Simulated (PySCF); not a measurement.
Geometry:
| atom | x (Å) | y (Å) | z (Å) |
| --- | --- | --- | --- |
| F1 | 2.556 | -0.501 | -0.894 |
| C2 | 2.156 | -0.099 | 0.320 |
| F3 | 3.064 | 0.772 | 0.767 |
| F4 | 2.202 | -1.169 | 1.124 |
| C5 | 0.781 | 0.499 | 0.275 |
| Ge6 | -0.584 | -0.694 | -0.475 |
| C7 | -2.291 | 0.287 | -0.161 |
| F8 | -2.514 | 0.449 | 1.152 |
| F9 | -3.349 | -0.349 | -0.674 |
| F10 | -2.253 | 1.512 | -0.706 |
| H11 | 0.485 | 0.772 | 1.297 |
| H12 | 0.816 | 1.419 | -0.326 |
| H13 | -0.417 | -0.888 | -1.985 |
| H14 | -0.659 | -2.024 | 0.281 |

Geometry: PBE0-D3(BJ)/def2-SVP; GIAO shifts from PySCF 2.14.0 with density-fitted response routines, gas phase, non-relativistic, averaged over equivalent atoms.

At HF/pcSseg-1 (214 basis functions, 25 s wall time on 1 thread of an Arm Neoverse V2, shared host):
```json
{"atoms": "F1/F3/F4", "δ (ppm)": "-41.7"}
{"atoms": "F8/F9/F10", "δ (ppm)": "-45.3"}
{"atoms": "C7", "δ (ppm)": "117.7"}
{"atoms": "C2", "δ (ppm)": "114.5"}
{"atoms": "C5", "δ (ppm)": "15.2"}
{"atoms": "Ge6", "δ (ppm)": "-126.4"}
{"atoms": "H13/H14", "δ (ppm)": "4.35"}
{"atoms": "H11/H12", "δ (ppm)": "1.81"}
```

References, each an isolated molecule treated in the same way: CFCl3 for ¹⁹F (σ = 246.35 ppm); ¹³C (σ = 190.85 ppm) and ¹H (σ = 31.69 ppm) against TMS; ⁷³Ge (σ = 1497.88 ppm) against GeMe4.

What do these become at PBE0/pcSseg-1?

Answers


```json
{"atoms": "F1/F3/F4", "δ at PBE0/pcSseg-1": "-70.3", "change": "-28.6"}
{"atoms": "F8/F9/F10", "δ at PBE0/pcSseg-1": "-65.5", "change": "-20.2"}
{"atoms": "C7", "δ at PBE0/pcSseg-1": "135.6", "change": "+17.9"}
{"atoms": "C2", "δ at PBE0/pcSseg-1": "131.7", "change": "+17.2"}
{"atoms": "C5", "δ at PBE0/pcSseg-1": "19.3", "change": "+4.1"}
{"atoms": "Ge6", "δ at PBE0/pcSseg-1": "-156.5", "change": "-30.1"}
{"atoms": "H13/H14", "δ at PBE0/pcSseg-1": "4.47", "change": "+0.12"}
{"atoms": "H11/H12", "δ at PBE0/pcSseg-1": "1.87", "change": "+0.06"}
```

Referencing at the same level of theory: ¹⁹F (σ = 177.25 ppm) vs CFCl3; ¹³C (σ = 184.41 ppm), ¹H (σ = 31.27 ppm) vs TMS; GeMe4 for ⁷³Ge (σ = 1330.28 ppm).

The largest change is at Ge6 (germanium bonded to 2 C, 2 H). Cost: 214 basis functions, 33 s wall time on 1 thread of an Arm Neoverse V2, shared host. The order of the carbon signals is the same at both levels.

Relativistic effects, spin–orbit coupling among them, are left out; they matter for Ge and for the light atoms bonded to it. Unscaled 19F shifts against computed CFCl3 carry errors that often reach 10 to 50 ppm.
